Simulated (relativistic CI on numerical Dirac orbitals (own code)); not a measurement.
Method of calculation: Dirac-Coulomb-Breit CI, separate exchange-only KLI orbitals for each configuration, model QED, unscaled Slater integrals (own radial code, finite nucleus).

CI space (outside the closed core [Ar] 3d10): 4s2 4p6 4d9, 4s2 4p6 4d8 4f, 4s2 4p5 4d10, 4s2 4p5 4d9 4f, 4s 4p6 4d10, 4s 4p6 4d9 4f, 4s2 4p6 4d8 5s, 4s2 4p6 4d7 4f 5s, 4s2 4p6 4d8 5p, 4s2 4p5 4d9 5s, 4s2 4p6 4d8 5f, 4s2 4p6 4d7 5s 5p, 4p6 4d10 4f, 4s2 4p5 4d9 5d, 4s 4p6 4d9 5s, 4s2 4p6 4d8 6p, 4p6 4d10 5p, 4p6 4d9 4f2, 4p6 4d8 4f3, 4p5 4d10 4f2, 4p5 4d9 4f3, 4p6 4d8 4f2 5s, 4p6 4d10 5s, 4p5 4d10 4f 5s, 4p6 4d9 5s2, 4p6 4d8 4f 5s2, 4p5 4d10 5s2, 4p5 4d9 4f 5s2. Double excitations out of closed p, d and f shells are left out; levels of such configurations are missing from the list, as are those of other unlisted configurations, and high levels can miss mixing partners. These lack a partner that the ground configuration has and come out too high: 4s2 4p6 4d8 5p, 4s2 4p5 4d9 5s, 4s2 4p6 4d8 5f, 4s2 4p5 4d9 5d, 4s2 4p6 4d8 6p.

At this charge energies of transitions that change n are usually good to better than 1 %, and those within a shell (Δn = 0) to a few per cent.

Outline of the computed level scheme of Bk LIII. Lowest level of each configuration: 4s2 4p6 4d9 2D_5/2 at 0.000 eV; 4s2 4p6 4d8 4f 2F°_5/2 at 302.671 eV; 4s2 4p5 4d10 2P°_3/2 at 329.247 eV.

Some strong electric-dipole decays among the lowest 45 levels: 4s2 4p6 4d8 4f 2F°_5/2 → 4s2 4p6 4d9 2D_5/2 (6.7e+11 s⁻¹); 4s2 4p6 4d8 4f 4G°_7/2 → 4s2 4p6 4d9 2D_5/2 (6.3e+11 s⁻¹); 4s2 4p5 4d10 2P°_3/2 → 4s2 4p6 4d9 2D_5/2 (5.2e+11 s⁻¹); 4s2 4p6 4d8 4f 2D°_3/2 → 4s2 4p6 4d9 2D_5/2 (4.4e+10 s⁻¹); 4s2 4p6 4d8 4f 2F°_7/2 → 4s2 4p6 4d9 2D_5/2 (1.8e+10 s⁻¹); 4s2 4p6 4d8 4f 4G°_5/2 → 4s2 4p6 4d9 2D_5/2 (1.6e+10 s⁻¹); 4s2 4p5 4d10 2P°_3/2 → 4s2 4p6 4d9 2D_3/2 (1.4e+10 s⁻¹); 4s2 4p6 4d8 4f 4D°_3/2 → 4s2 4p6 4d9 2D_5/2 (1.1e+10 s⁻¹).

LS names give the leading component of a level, which can be under half, so a name can repeat, a term be missing and a line seem to break the LS rules.

The calculation behind this took 9.3 s on one thread of Arm Neoverse V1. The host was shared with other jobs, which can slow a run.
